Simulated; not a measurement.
# Four-centre ligand exchange

Start structure (GeAsH7O, singlet), relaxed at PBE0-D4/def2-TZVP:

```xyz
10
angstrom
Ge -1.0758 1.2050 -0.7963
O 0.0852 1.7271 0.4553
H -0.2123 0.9555 -2.0344
H -1.7900 -0.0817 -0.3385
H -2.1127 2.3189 -1.0379
H 1.3689 -0.7382 0.6862
As 1.1469 -2.0908 0.0293
H -0.3439 1.9628 1.2803
H 0.4386 -2.6419 1.2582
H 2.4953 -2.6168 0.4978
```

The step: GeH₄O ([OH][GeH3]) + AsH₃ → GeAsH₅ ([GeH3][AsH2]) + H₂O; bonds formed: Ge1–As7, O2–H6; bonds broken: Ge1–O2, H6–As7. Program: an electronic-structure code. Basis: def2-TZVPP and def2-QZVPP. Cores are frozen in the correlated methods. Filled d shells of the heavier atoms are correlated. The def2 sets are not built for correlating such inner shells, so the correlated values are less sure here. Extrapolation: Hartree–Fock as exp(−7.88 √X), correlation as X^−2.97. Energies below are by CCSD(T) at an estimated basis limit (MP2 extrapolated from triple and quadruple zeta, plus CCSD(T) − MP2 in triple zeta).

Question: What are the electronic barrier and the energy of the step, from the start structure to the end structure? (To be estimated.)

Answer: The calculation gives: Barrier 38.09 kcal/mol; step energy -5.74 kcal/mol (downhill); reverse barrier, their difference, 43.83 kcal/mol. Barrier and step energy count from the start structure, the reverse barrier from the end structure.

The saddle point: One imaginary mode of 422i cm⁻¹.
```
   pair  start (Å)  saddle (Å)  end (Å)
Ge1–As7       4.06        3.03     2.42
  O2–H6       2.79        1.07     0.96
 Ge1–O2       1.79        1.97     3.27
 H6–As7       1.52        2.08     3.97
```

Zero-point energy (harmonic, PBE0-D4): ZPE is 37.14 kcal/mol at the start and 37.48 kcal/mol at the saddle, so the barrier goes from 38.09 to 38.43 kcal/mol.

T1 diagnostic: at most 0.013.

Labels in which every atom is bracketed show which atoms are joined, not bond orders.

For scale, one of the runs: CCSD(T)/def2-TZVPP, 225 basis functions, launched by `dft run in.yaml --threads 8 --pin off --events-out ev --progress --plain --max-ram 19148MiB`. Time: 98 s of wall clock on 8 CPU threads of an Arm Neoverse V1; the host was shared. Peak host memory: 3.8 GiB.
